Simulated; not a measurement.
Reactions of AlFH2OS, SMILES `[OH][Al]([F])[SH]`.

Isolated molecules relaxed with PBE0-D4/def2-TZVP; ΔE leaves out vibrations. CCSD(T)/CBS adds triple-zeta CCSD(T) − MP2 to the extrapolated MP2 energy (def2 sets, frozen cores). This one scheme is used for every species. For Br outer-core shells are correlated without core-valence functions, which leaves a few kJ/mol of doubt a bond. Scalar relativity is left out up to krypton. One conformer a species, not always the lowest. Close contacts that the SMILES don't draw, and that count in the energies: H···Al 2.02 Å in `B[NH][Al]([F])[SH]`.

Order these by ΔE at CCSD(T)/CBS, lowest first. (Estimate.)
A. `[OH][Al]([F])[SH]` + `FCC([SiH3])Br` → `[OH][Al]([SH])[CH2]F` + `FC([SiH3])Br`
B. `[OH][Al]([F])[SH]` + CH₃OH → `C[O][Al]([OH])[SH]` + H–F
C. `[OH][Al]([F])[SH]` + NH₃ → `[NH2][Al]([F])[SH]` + H₂O
D. `[OH][Al]([F])[SH]` + H₂S → `[F][Al]([SH])[SH]` + H₂O
E. `[OH][Al]([F])[SH]` + `BN` → `B[NH][Al]([F])[SH]` + H₂O

D (+0.21 eV), C (+0.42 eV), B (+0.54 eV), E (+0.63 eV), A (+2.99 eV).

Largest T1 diagnostic: 0.013, for `B[NH][Al]([F])[SH]`.

Wall times of runs on species here: PBE0-D4/def2-TZVP vibrational analysis (12 runs), 0.8 s to 2.3 min each. They ran on 2 to 4 threads of various AMD EPYC, Arm Neoverse and Intel Xeon processors (where recorded). Some shared hosts; development build.
